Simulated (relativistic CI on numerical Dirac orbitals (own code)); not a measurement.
Level scheme of Cf¹⁵⁺

These numbers are calculated, not measured: Dirac-Coulomb-Breit CI, KLI orbitals optimised for each configuration, model QED (radiative potential, 1s self-energy scaled to tabulated hydrogen-like ionisation energies), unscaled Slater integrals (own radial code, finite nucleus).

CI space (outside the closed core [Xe] 4f14): 5d10 5f3 6s2, 5d10 5f2 6s2 6p, 5d10 5f3 6s 6p, 5d10 5f5, 5d10 5f4 6s, 5d10 5f2 6s 6p2, 5d10 5f 6s2 6p 6d, 5d10 5f3 6s 6d, 5d10 5f4 6p, 5d10 5f2 6s2 6d, 5d10 5f2 6s2 5g, 5d10 5f 6s2 6p 7s, 5d9 5f4 6s2, 5d10 5f 6s2 5g 6p, 5d10 5f3 6s 6f, 5d10 5f2 6s2 7s, 5d10 5f4 6d, 5d10 5f2 6s2 7p, 5d10 5f2 6s2 6f, 5d10 5f4 7s, 5d10 5f 6s2 6p 6g, 5d10 5f3 6s 7s, 5d10 5f2 6s2 8s, 5d10 5f 6s2 6f 7s, 5d10 5f 6s2 6p2, 5d10 6s2 6p3, 5d10 5f 6s 6p3, 5d10 5f 6s 6p2 6d, 5d10 6s2 6p2 6d, 5d10 6s2 5g 6p2, 5d10 5f 6s2 6d2, 5d10 6s2 6p 6d2, 5d10 5f 6s 6p 6d2, 5d10 5f 6s 6d3, 5d10 6s2 6d3, 5d10 6s2 5g 6d2, 5d10 5f 6s2 7s2, 5d10 6s2 6p 7s2, 5d10 5f 6s 6p 7s2, 5d10 5f 6s 6d 7s2, 5d10 6s2 6d 7s2, 5d10 6s2 5g 7s2, 5d10 5f3 7s2, 5d10 5f2 6p 7s2, 5d10 5f2 6d 7s2, 5d10 5f2 5g 7s2. Double excitations out of closed p, d and f shells are left out; levels of such configurations are missing from the list, as are those of other unlisted configurations, and high levels can miss mixing partners.

| No. | Configuration | Term | J | E (eV) | % | Lifetime (s) | jj configuration (%) |
| --- | --- | --- | --- | --- | --- | --- | --- |
| 1 | 5f 6p2(1S) | 2F° | 5/2 | 0.0000 | 34 |  | 5f5/2 6p1/2^2 (90) |
| 2 | 5f2(3H) 6p | 4I° | 9/2 | 2.1968 | 58 |  | 5f5/2^2 6p1/2 (97) |
| 3 | 5f 6p2(1S) | 2F° | 7/2 | 2.7422 | 27 | 9.24e-03 | 5f7/2 6p1/2^2 (80) |
| 4 | 5f2(3F) 6p | 4G° | 5/2 | 4.1971 | 60 |  | 5f5/2^2 6p1/2 (82) |
| 5 | 5f2(3H) 6p | 4H° | 7/2 | 4.1986 | 40 |  | 5f5/2^2 6p1/2 (80) |
| 6 | 5f2(3F) 6p | 2D° | 3/2 | 4.3388 | 40 |  | 5f5/2^2 6p1/2 (80) |
| 7 | 5f2(3H) 6p | 4I° | 11/2 | 5.1282 | 52 | 3.29e-03 | 5f5/2 5f7/2 6p1/2 (97) |
| 8 | 5d10 5f2 6s2 6p | 2G° | 9/2 | 5.2903 | 26 | 1.71e-02 | 5f5/2 5f7/2 6p1/2 (97) |
| 9 | 5f2(3F) 6p | 4G° | 7/2 | 5.6325 | 43 |  | 5f5/2 5f7/2 6p1/2 (94) |
| 10 | 5f2(3F) 6p | 4F° | 5/2 | 6.0028 | 33 | 1.33e-02 | 5f5/2 5f7/2 6p1/2 (92) |
| 11 | 5f2(3H) 6p | 4G° | 9/2 | 6.1719 | 23 | 1.26e-02 | 5f5/2 5f7/2 6p1/2 (80) |
| 12 | 5f2(3H) 6p | 4G° | 11/2 | 7.1909 | 49 | 2.17e-02 | 5f7/2^2 6p1/2 (56) |
| 13 | 5f2(3H) 6p | 2I° | 13/2 | 7.2933 | 37 | 1.01e-02 | 5f5/2 5f7/2 6p1/2 (61) |
| 14 | 5f2(3F) 6p | 2F° | 7/2 | 7.3449 | 34 | 6.07e-03 | 5f5/2 5f7/2 6p1/2 (85) |
| 15 | 5f2(1D) 6p | 2D° | 3/2 | 7.4252 | 22 | 1.07e-02 | 5f5/2 5f7/2 6p1/2 (73) |
| 16 | 5d10 5f3 6s2 | 4I° | 9/2 | 7.6880 | 73 |  | 5f5/2^3 (61) |
| 17 | 5f2(3P) 6p | 4D° | 1/2 | 7.9260 | 52 | 9.76e-02 | 5f5/2^2 6p1/2 (83) |
| 18 | 5f2(1D) 6p | 2F° | 5/2 | 8.4439 | 30 | 2.95e-03 | 5f5/2 5f7/2 6p1/2 (83) |
| 19 | 5f2(3P) 6p | 4P° | 1/2 | 8.6510 | 45 | 5.93e-02 | 5f5/2 5f7/2 6p1/2 (99) |
| 20 | 5f2(1G) 6p | 2F° | 7/2 | 8.6877 | 33 | 3.22e-03 | 5f7/2^2 6p1/2 (95) |
| 21 | 5f2(3P) 6p | 4D° | 3/2 | 8.7713 | 54 | 1.85e-02 | 5f5/2 5f7/2 6p1/2 (79) |
| 22 | 5f2(1G) 6p | 2H° | 9/2 | 8.9138 | 33 | 2.91e-03 | 5f7/2^2 6p1/2 (84) |
| 23 | 5d10 5f3 6s2 | 4I° | 11/2 | 9.2144 | 93 | 8.88e-03 | 5f5/2^2 5f7/2 (92) |
| 24 | 5f2(1I) 6p | 2K° | 13/2 | 9.4055 | 38 | 4.33e-03 | 5f7/2^2 6p1/2 (52) |
| 25 | 5f2(1I) 6p | 2H° | 11/2 | 9.6025 | 45 | 8.91e-03 | 5f5/2 5f7/2 6p1/2 (50) |
| 26 | 5d10 5f3 6s2 | 4F° | 3/2 | 10.2140 | 39 |  | 5f5/2^2 5f7/2 (33) |
| 27 | 5f2(1D) 6p | 2F° | 5/2 | 10.4716 | 24 | 4.14e-03 | 5f7/2^2 6p1/2 (58) |
| 28 | 5d10 5f3 6s2 | 4F° | 3/2 | 10.5806 | 32 | 5.11e-03 | 5f7/2^2 6p1/2 (43) |
| 29 | 5d10 5f3 6s2 | 4I° | 13/2 | 10.6546 | 89 | 7.46e-03 | 5f5/2 5f7/2^2 (64) |
| 30 | 5d10 5f3 6s2 | 2H° | 9/2 | 11.0430 | 38 | 3.18e-03 | 5f5/2^2 5f7/2 (71) |

Energies count from the lowest computed level; ° marks odd parity; lifetimes are radiative, by E1, M1, E2, M2, E3 decay to levels of this space only; some are left blank where a channel outside the calculation adds to the decay or the decay crosses a small, uncertain gap. Percentages are summed over parent terms; the parents shown are those of the largest component, closed shells are left out there. Filled j subshells are mostly left out of the jj labels.

The mean weight of the leading LS term, summed over parents, in these 30 levels is 43 %, and that of the leading jj configuration (from the same eigenvectors) 76 %, so jj coupling describes them better and the LS labels are nominal.

At this charge transitions that keep the count of f electrons are usually good to a few per cent. Terms inside the open d or f shell come out 10 to 20 % too wide with unscaled integrals. Levels and lines within the n = 5 or 6 shells can be off by up to 10 % or somewhat more, and those that change n by about 2 %, since core polarisation is missing. Levels that differ in their count of f electrons can be misplaced by several ten thousand cm⁻¹, since the correlation energy of f electrons is missing or only estimated; rates across such gaps can be off by orders of magnitude. The computed lowest level isn't the tabulated ground level, which NIST ASD gives as 5f3 °; for such ions that label comes from theory and may be the wrong one.

LS names give the leading component of a level, which can be under half, so a name can repeat, a term be missing and a line seem to break the LS rules.

Time and hardware: the calculation behind this needed 15 s (wall time) on one thread of Arm Neoverse V1. The host was shared with other jobs, which can slow a run.
